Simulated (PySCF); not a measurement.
## How methods differ on the ionisation energy of Es⁸⁶⁺

Es⁸⁶⁺ [Ne] 3s2 3p1 (2P) → Es⁸⁷⁺ [Ne] 3s2 (1S), as a difference of total energies. All numbers are calculated (PySCF 2.14, scalar relativity by spin-free X2C-1e, in an uncontracted even-tempered set (16 s from 32 bohr⁻², ratio 2.5; 13 p from 42 bohr⁻², ratio 2.5; 4 d from 160 bohr⁻², ratio 2.7; 4 f from 240 bohr⁻², ratio 2.7)). Correlated levels: outer shells: 1s2 frozen; virtual orbitals above 40 to 60 times the deepest correlated orbital energy dropped. The calculations carry no spin-orbit coupling.

```json
{"method": "UHF", "ionisation energy (eV)": "12928.0"}
{"method": "MP2 (outer shells)", "ionisation energy (eV)": "12928.9"}
{"method": "SCS-MP2 (outer shells)", "ionisation energy (eV)": "12928.8"}
{"method": "CCSD (outer shells)", "ionisation energy (eV)": "12928.9"}
{"method": "CCSD(T) (outer shells)", "ionisation energy (eV)": "12928.9"}
```

A first-order spin-orbit estimate (lowest level to lowest level, LS coupling) adds 884.9 eV.

Breit and QED terms and the two-electron picture change are absent.

First order in ζ underestimates the shift of j = l − 1/2 levels at high Z.

For comparison: 14030 ± 240 eV (theoretical estimate listed by NIST; NIST Atomic Spectra Database, ionization energies).
